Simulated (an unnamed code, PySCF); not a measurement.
In(Cl)(OH)2(NH3) (ClH₅InNO₂), SMILES N.[OH][In]([OH])[Cl] (of its parts, which are bonded in the computed structure), neutral, multiplicity 1.

Geometry: B3LYP-D3(BJ)/def2-SVP. The structure was generated by enumeration; whether it is a known compound was not checked. The def2 effective core potentials stand for the cores of In; spin–orbit coupling is left out. Other conformers were not sampled.

Vertical ionisation energy (IE) and electron affinity (EA) in eV. Rows of orbital energies are one-electron estimates. Where ΔSCF, EOM or ADC give a negative EA the extra electron is unbound and the value depends on the basis.

| level | IE | EA |
|---|---|---|
| −ε(HOMO), −ε(LUMO), PBE0/def2-TZVP (PySCF) | … | … |
| −ε(HOMO), −ε(LUMO), PBE/def2-TZVP (PySCF) | 6.36 | 2.20 |
| ΔSCF, PBE0/def2-SVPD (unnamed code), final states of multiplicity 2 and 2 | 10.13 | 0.15 |
| ΔSCF, PBE/def2-SVPD (unnamed code), final states of multiplicity 2 and 2 | 9.50 | 0.35 |

Task: Some entries are withheld; supply them. (An estimate is asked for; the answer gives what the named calculation found.)

Result: 
- −ε(HOMO), −ε(LUMO), PBE0/def2-TZVP (PySCF), IE: 8.03
- −ε(HOMO), −ε(LUMO), PBE0/def2-TZVP (PySCF), EA: 1.31

Task: What vertical singlet–triplet gap does ΔSCF give with PBE0/def2-SVPD (unnamed code) and with PBE/def2-SVPD (unnamed code)? (The exact figures need the calculation; the answer reports its results.)

Result: 4.88 and 4.24 eV (triplet above singlet where positive).
